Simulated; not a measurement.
## Ligand exchange: C3H8Cd + CH2ClI → C2H5CdCl + C2H5I

Gas-phase species: C3H8Cd `C[CH2][Cd][CH3]`, singlet; CH2ClI (chloroiodomethane) `ClCI`, singlet; C2H5CdCl `C[CH2][Cd][Cl]`, singlet; C2H5I (iodoethane) `CCI`, singlet. The partners trade CH3 for Cl: Cd–CH3 and C–Cl bonds give way to Cd–Cl and C–CH3.

Shapes, held fixed at every level: PBE0-D4/def2-TZVP. Programs: an electronic-structure code. Electronic energies: no zero-point or thermal term.

Estimate ΔE of this reaction.

The highest level, CCSD(T)/def2-TZVPP, gives ΔE = -197.8 kJ/mol; the levels span -217.4 to -188.8. The column of differences is taken from that level and isn't an error. No measured value is set beside it here. For atoms past krypton def2 sets carry core potentials with scalar relativity. Outer-core shells of Cd, I are correlated, in sets that cover them unevenly. Core time is wall time times threads, on shared x86 and Arm servers, and rough.

```json
{"level": "PBE-D4/def2-TZVPP", "kind": "GGA", "ΔE (kJ/mol)": "-188.8", "less CCSD(T)/def2-TZVPP": "+9.0", "core time (sum over the molecules)": "32 s"}
{"level": "r2SCAN-D4/def2-TZVPP", "kind": "meta-GGA", "ΔE (kJ/mol)": "-203.6", "less CCSD(T)/def2-TZVPP": "-5.8", "core time (sum over the molecules)": "66 s"}
{"level": "B3LYP-D4/def2-TZVPP", "kind": "global hybrid", "ΔE (kJ/mol)": "-201.1", "less CCSD(T)/def2-TZVPP": "-3.3", "core time (sum over the molecules)": "52 s"}
{"level": "BHLYP-D4/def2-TZVPP", "kind": "global hybrid", "ΔE (kJ/mol)": "-217.4", "less CCSD(T)/def2-TZVPP": "-19.6", "core time (sum over the molecules)": "41 s"}
{"level": "r2SCAN0-D4/def2-TZVPP", "kind": "global hybrid", "ΔE (kJ/mol)": "-211.3", "less CCSD(T)/def2-TZVPP": "-13.5", "core time (sum over the molecules)": "66 s"}
{"level": "wB97M-V/def2-TZVPP", "kind": "range-separated hybrid", "ΔE (kJ/mol)": "-202.5", "less CCSD(T)/def2-TZVPP": "-4.7", "core time (sum over the molecules)": "2.5 min"}
{"level": "CCSD/def2-TZVPP", "kind": "coupled cluster or CI", "ΔE (kJ/mol)": "-204.2", "less CCSD(T)/def2-TZVPP": "-6.4", "core time (sum over the molecules)": "–"}
{"level": "CCSD(T)/def2-TZVPP", "kind": "coupled cluster or CI", "ΔE (kJ/mol)": "-197.8", "less CCSD(T)/def2-TZVPP": "0.0", "core time (sum over the molecules)": "–"}
```

Run times: 31 timed runs behind this (inputs of 5 to 12 atoms) needed 1.1 s to 7.8 min of wall time each (median 4.7 s), on 4 threads of Arm Neoverse V1 or Arm Neoverse V2. Of these: PBE-D4/def2-TZVPP single point (4 runs), 1.1 to 3 s each; B3LYP-D4/def2-TZVPP single point (4 runs), 1.6 to 4.9 s each; wB97M-V/def2-TZVPP single point (4 runs), 4.7 to 14 s each; CCSD(T)/def2-TZVPP single point (4 runs), 8 s to 7.8 min each. This isn't a like-for-like benchmark. The hosts were shared with other jobs. The program was a development build.
